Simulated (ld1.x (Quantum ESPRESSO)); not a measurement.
Transferability test, ultrasoft potential for Rb (Z = 37)

| Property | Result |
| --- | --- |
| Element | Rb (Z = 37) |
| Generator | ld1.x (Quantum ESPRESSO) 7.5 |
| Type | ultrasoft |
| Functional | LDA (PZ) |
| Relativity | fully relativistic |
| Frozen core | [Ar] 3d10 |
| Valence charge | 9 |
| Reference configuration | 4s2 4p6 4d1 5s0 5p0 |
| Partial waves | 4s (bound): rcut 1.90, rcutus 2.15 bohr; 5s (bound, empty): rcut 1.90, rcutus 2.15 bohr; 4p (bound): rcut 2.30, rcutus 2.75 bohr; 5p (bound, empty): rcut 2.30, rcutus 2.75 bohr; 4d (bound): rcut 3.20, rcutus 4.40 bohr; 4d channel at 0.45 Ry: rcut 3.20, rcutus 4.40 bohr |
| Local potential | all-electron potential smoothed inside 1.65 bohr (lloc = -2) |
| Core correction | none |
| Augmentation charge | built from norm-conserving waves at rcut, not smoothed further |

Open shells are filled in proportion to 2j + 1 (rel_dist='average').

Energies are relative to the spin-unpolarised reference configuration 4s2 4p6 4d1 5s0 5p0; without spin polarisation the order of configurations can differ from experiment. Not all tests gave a result: test run stopped at test 6 of 7 (negative rho).

Its overlap operator is not positive definite in a basis up to 400 Ry (lowest eigenvalue p1/2 -0.13, p3/2 -0.03, d3/2 -0.44, d5/2 -0.26), so the file is unfit for use: the generalised eigenproblem breaks down once the basis is large enough, and its test numbers describe a broken file.

```csv
valence configuration,charge,ΔE all-electron (eV),error AE − PS (meV)
4s2 4p6 4d0 5s1 5p0,0,-2.316,-513
4s2 4p6 4d0 5s0 5p0,+1,1.961,-0.7
4s2 4p6 4d0 5s0.5 5p0,+0.5,-0.657,-331
4s2 4p6 4d0 5s0 5p1,0,-0.696,-178
4s2 4p6 4d0.5 5s0.5 5p0,0,-1.159,-267
```

Levels in the configuration 4s2 4p6 4d0 5s0 5p0:

```csv
level,all-electron (eV),pseudo (eV)
4s j=1/2,-37.771,-37.823
4p j=1/2,-22.403,-22.444
4p j=3/2,-21.496,-21.535
```

A Bessel basis up to 400 Ry misses an occupied level by 0.72 Ry, so cutoffs and ghosts were not judged.

The run behind this needed 3.6 s on one thread (processor not recorded).
